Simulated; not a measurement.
Polarisability of the radium ion Ra8+, [Hg], at imaginary frequency. Calculated with a radial shooting solver on a logarithmic mesh with Libxc functionals: scalar-relativistic Kohn-Sham, LDA (Slater exchange, Perdew-Wang correlation), spin-polarised, spherical densities, finite nucleus; Fermi nuclear charge, rms radius 5.7211 fm. Response by self-consistent Sternheimer equations with the Hartree and adiabatic LDA kernel, the relativistic mass of each level held fixed and spin-orbit coupling left out.

w (hartree),alpha1(iw) (bohr^3),alpha2(iw) (bohr^5)
0.00266,3.126,4.141
0.0143,3.126,4.141
0.0360,3.123,4.140
0.0697,3.116,4.137
0.118,3.097,4.128
0.186,3.056,4.109
0.280,2.973,4.069
0.413,2.819,3.989
0.605,2.561,3.830
0.892,2.184,3.530
1.35,1.722,3.007
2.12,1.236,2.233
3.59,0.7537,1.351
6.94,0.3309,0.5923
17.5,0.08604,0.1337

Static values: alpha1 = 3.126 bohr^3 (0.4632 angstrom^3; uncoupled 5.506), alpha2 = 4.141 bohr^5, alpha3 = 14.07 bohr^7. C6 = 12.24, C8 = 96.59, triple-dipole C9 = 25.53 atomic units. One-pole (London) frequency 4 C6 / (3 alpha1^2) = 1.669 hartree, against 4.470 for minus the highest occupied eigenvalue.

Cost: the run behind this took 1.5 s on one thread (processor not recorded).
